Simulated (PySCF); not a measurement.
## AtO: frontier orbitals

B3LYP at R = 2.046 Å; basis At def2-SVP with ECP60, O def2-SVP; scalar-relativistic core potentials; PySCF 2.14. State: ²Π (doublet), unpaired electrons π ↑. Only the outer orbitals are listed, counted within each symmetry, core potentials removing the inner ones.

| spin | orbital | occ. | ε (eV) | on At (%) | main shells (%) |
| --- | --- | --- | --- | --- | --- |
| α | 5σ | 1 | -26.03 | 18 | 79 O s, 15 At s |
| α | 6σ | 1 | -20.71 | 83 | 82 At s, 16 O s |
| α | 3π | 1 | -10.85 | 16 | 84 O p, 15 At p |
| α | 7σ | 1 | -10.74 | 35 | 62 O p, 33 At p |
| α | 3π | 1 | -9.54 | 32 | 68 O p, 31 At p |
| α | 4π | 1 | -7.57 | 85 | 85 At p, 15 O p |
| α | 4π | 1 | -6.93 | 70 | 69 At p, 30 O p |
| α | 8σ | 0 | -2.90 | 73 | 66 At p, 29 O p |
| α | 9σ | 0 | 6.04 | 101 | 96 At s |
| α | 5π | 0 | 8.77 | 99 | 52 At d, 47 At p |
| β | 5σ | 1 | -24.74 | 30 | 68 O s, 26 At s |
| β | 6σ | 1 | -20.17 | 74 | 72 At s, 26 O s |
| β | 7σ | 1 | -10.18 | 39 | 56 O p, 37 At p |
| β | 3π | 1 | -9.16 | 42 | 58 O p, 41 At p |
| β | 3π | 1 | -8.37 | 78 | 78 At p, 22 O p |
| β | 4π | 1 | -6.65 | 60 | 59 At p, 40 O p |
| β | 4π | 0 | -4.14 | 25 | 75 O p, 23 At p |
| β | 8σ | 0 | -2.54 | 68 | 60 At p, 34 O p |
| β | 9σ | 0 | 6.13 | 102 | 96 At s |

Q: Which are the highest filled and the lowest empty level, where do they sit, and how wide is the gap?

A: Highest filled β 4π at -6.65 eV (in %: 59 At p, 40 O p); lowest empty β 4π at -4.14 eV (in %: 75 O p, 23 At p); the gap at B3LYP is 2.51 eV. Both belong to one degenerate shell, split only by its one-sided filling, so this is no excitation gap.

| Quantity | Value |
| --- | --- |
| bond order (Mayer) | 1.37 |
| ⟨S²⟩ | 0.756 |
| charge on At (Mulliken, basis-dependent) | 0.38 |
| charge on At (Löwdin, basis-dependent) | 0.35 |
| dipole moment (positive dipole means At(−)O(+)) | -2.80 D |
| polarisability along the bond | 43.4 bohr³ |
| polarisability across the bond | 22.1 bohr³ |

Shares are Mulliken populations and can fall outside 0 to 100 %.

These are scalar-relativistic numbers at best; spin–orbit coupling would shift them, the dissociation energy most. The state was picked by a PBE0 search and need not be the measured ground state.
